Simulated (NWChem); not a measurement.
|  | SMILES | formula | geometry optimised at |
|---|---|---|---|
| A | [Te](O[SiH3])O | SiH4TeO2 | PBE0/def2-SVP |
| B | [Te](N)SC | CH5NSTe | PBE0/def2-SVP |
| C | C[S][Be][SH] | CH4BeS2 | PBE0/def2-SVP |
| D | [Se](O)O[SiH3] | SiH4SeO2 | PBE0/def2-SVP |

Question: Rank by vertical ionisation energy (ΔSCF), lowest first, as NWChem gives it at PBE/def2-SVP; def2 core potentials past Kr. Flexible species stand in one conformer each, which need not be the lowest.

Answer: B (7.99 eV), A (8.23 eV), D (8.62 eV), C (9.03 eV)
